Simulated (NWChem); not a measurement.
```csv
,SMILES,formula,geometry optimised at
A,[OH][AlH][GeH3],AlGeH5O,PBE0/def2-SVP
B,O([SiH](O)N)C,CH7NO2Si,PBE0/def2-SVP
C,FB([SiH3])OC,CH6BFOSi,PBE0/def2-SVP
D,ClBI,BHICl,PBE-D3(BJ)/def2-SVP
```

Question: Rank by dipole moment, lowest first, as NWChem gives it at LRC-wPBEh/def2-SVP; def2 core potentials past Kr. Flexible species stand in one conformer each, which need not be the lowest.

Answer: D (0.37 D), B (0.80 D), A (1.67 D), C (2.36 D)
